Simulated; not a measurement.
The same ligand exchange along the group B, Ga, In.

Calculated with an electronic-structure code (gas phase, PBE0-D4/def2-TZVP geometries, no zero-point term in ΔE). CBS: MP2 limit from def2 TZ/QZ plus the TZ coupled-cluster correction, frozen cores. This one scheme is used for every species. DFT in def2-TZVPP. def2 core potentials past Kr. For Ga, In outer-core shells are correlated without core-valence functions, which leaves a few kJ/mol of doubt a bond. Scalar relativity is left out up to krypton. One conformer a species, not always the lowest.

| reaction | r2SCAN-D4 (kcal/mol) | PBE-D4 (kcal/mol) |
| --- | --- | --- |
| `COB(N)F` + H–F → `COB(F)F` + NH₃ | -10.2 | -8.9 |
| `C[O][Ga]([NH2])[F]` + H–F → `C[O][Ga]([F])[F]` + NH₃ | -9.3 | -8.2 |
| `C[O][In]([NH2])[F]` + H–F → `C[O][In]([F])[F]` + NH₃ | -9.3 | -8.4 |

Question: Give the CCSD(T)/CBS values in the same order. (An estimate is asked.)

Answer: the program gave: -8.8, -6.0, -6.3 kcal/mol.

Largest T1 diagnostic: 0.017, for `C[O][In]([F])[F]`.

Wall-clock times of runs on species here: PBE0-D4/def2-TZVP vibrational analysis (6 runs), 1.2 s to 5.2 min each. They ran on 2 to 4 threads of AMD EPYC 7R13 (where recorded), plus one NVIDIA H100 GPU for one of the runs. Some shared hosts and GPUs; development build.
